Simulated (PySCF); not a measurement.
Lowest singlet excitation (eV) of eight silicon and germanium compounds: TDA-PBE beside TDA-PBE0, computed with PySCF for isolated molecules in the bases named; differences from unrounded values. The eight are the first of their class met in an unordered collection, after screening for sound electronic states; none was chosen by its value. Each molecule has one DFT geometry for both levels.

```tsv
molecule	basis	TDA-PBE0	TDA-PBE	difference
C4H10Si2, SMILES C=C[Si@H]1CC[SiH2]1	def2-SVPD	5.57	4.84	-0.73
C₄H₁₁NSi, SMILES C/C=C/[Si@H](C)N	def2-SVPD	5.92	4.84	-1.08
N-(methylaminosilyl)ethanamine (C3H12N2Si), SMILES C(N[SiH2]NC)C	def2-SVPD	6.02	5.28	-0.73
Si(CCH)(Cl)2(H) (C₂H₂Cl₂Si), SMILES C#C[SiH](Cl)Cl	def2-SVPD	5.84	5.68	-0.16
C2H4F2OSi, SMILES O=C[Si@@H](F)CF	def2-SVPD	3.17	3.02	-0.15
Ge(OH)3(NH2) (GeH5NO3), SMILES [OH][Ge]([OH])([OH])[NH2]	def2-SVPD	6.34	5.33	-1.01
CH3ClFNSi2, SMILES F[Si@]1(Cl)N=C[SiH2]1	def2-SVPD	3.72	3.51	-0.21
C2H10FNSi2, SMILES NC[SiH2]C[SiH2]F	def2-SVPD	6.09	4.97	-1.12
```

TDA-PBE lies below TDA-PBE0 in 8 and above it in 0 of the eight; the mean signed difference is -0.65 and the largest -1.12 eV.
